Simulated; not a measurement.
Gas-phase electronic energies from the program, PBE0-D4/def2-TZVP geometries. CCSD(T)/CBS is the MP2 limit (def2-TZVPP, def2-QZVPP) plus CCSD(T) − MP2 in def2-TZVPP, frozen cores. Functionals use def2-TZVPP. For Br outer-core shells are correlated without core-valence functions, which leaves a few kJ/mol of doubt a bond. Scalar relativity is left out up to krypton. One conformer a species, not always the lowest.

Reaction (formal exchange of groups at a B–C bond): `BC=C(C)C` + `FCC(F)Br` → `BCC(F)Br` + `CC(C)=CF`

```tsv
level	ΔE (kJ/mol)
PBE-D4	4.4
SCS-MP2/def2-TZVPP	6.0
```

**Question.** What does CCSD(T)/CBS give? (An estimate is asked.)

**Answer.** The program gave: +4.6 kJ/mol. The listed levels differ from it by -0.2, 1.4 kJ/mol.

Largest T1 diagnostic among the species: 0.011.

CCSD(T)/CBS has its own doubt, a few kJ/mol and more with outer-core shells, so smaller differences from it don't rank the levels.

Wall-clock time of a run on species here: PBE0-D4/def2-TZVP vibrational analysis, 3.2 min. It ran on 4 threads of Arm Neoverse V2. Shared host; development build.
